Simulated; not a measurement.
Results of a calculation; reference values are marked as such.
Rf II, 103 electrons, occupied as [Rn] 5f14 6d1 7s2.

Level of theory: non-relativistic Kohn-Sham, r2SCAN, spin-unpolarised, spherical densities, point nucleus; meta-GGA in the generalised Kohn-Sham scheme; relativity is left out, which matters for an element this heavy (a radial shooting solver on a logarithmic mesh with Libxc functionals).

Energy parts (hartree):
total: -34341.8757
kinetic: 34335.7889
electron-nucleus: -81460.4094
Hartree: 13316.1990
exchange-correlation: -533.4543

Orbitals (lengths in bohr, moments of r in powers of bohr; <r^-3> diverges for s and p1/2; r(90%) holds 90 % of the orbital's charge):
orbital,occ.,eigenvalue (hartree),<r^-3>,<r^2>,r(90%)
1s,2,-4766.669,-,0.0002820,0.0258
2s,2,-849.0145,-,0.004289,0.0926
2p,6,-824.5634,41260,0.003140,0.0821
3s,2,-223.2814,-,0.02535,0.217
3p,6,-211.0179,9605,0.02299,0.210
3d,10,-188.1233,1768,0.01721,0.187
4s,2,-60.39629,-,0.1088,0.441
4p,6,-54.46057,2643,0.1079,0.443
4d,10,-43.34569,454.1,0.1040,0.442
4f,14,-27.80235,124.7,0.09134,0.428
5s,2,-13.82383,-,0.4340,0.876
5p,6,-11.33213,684.8,0.4636,0.911
5d,10,-6.87191,102.3,0.5455,1.00
6s,2,-2.18014,-,2.184,1.99
6p,6,-1.46593,103.9,2.718,2.24
5f,14,-1.45765,17.97,0.9182,1.36
6d,1,-0.44721,7.894,5.931,3.47
7s,2,-0.37559,-,14.92,5.23

The highest occupied level is 7s at -10.220 eV. The electron density at the nucleus is 8.152e+05 e/bohr^3. Virial ratio -V/T = 2.00018. For comparison, the ionisation energy in NIST's Atomic Spectra Database is 14.35 eV (theoretical). In exact Kohn-Sham theory the highest level is minus the ionisation energy, but local and semilocal functionals leave it too shallow, through self-interaction and a potential that decays too fast; potentials with the right tail come closer. The density falls to 0.001 e/bohr^3 at r = 4.98 bohr.

Beside tabulated values, note that spin-unpolarised runs miss the spin-polarisation part of the exchange energy of open shells.

Cost: the calculation behind this took 0.21 s (wall time) on one thread of Arm Neoverse N1. The host was shared with other jobs.
